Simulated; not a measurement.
Question: The tennessine ion Ts13+ is in [Rn] 5f14 6d4. Method: scalar-relativistic Kohn-Sham, BLYP, spin-polarised, spherical densities, finite nucleus; Fermi nuclear charge, rms radius of each element as measured or else 0.836 A^(1/3) + 0.57 fm; computed with a radial shooting solver on a logarithmic mesh with Libxc functionals. Open shells are filled with parallel spins first. One electron is removed from 6s, 5f, 6d, 6p in turn, with full relaxation. Which removal costs least, and what does each cost?

Answer: 6d 226.82 eV; 6p 305.95 eV; 5f 357.94 eV; 6s 417.00 eV. The 6d electron leaves first.

Timing: 5 timed runs behind this took 0.44 to 0.45 s of wall time each (median 0.45 s), on one thread (processor not recorded).
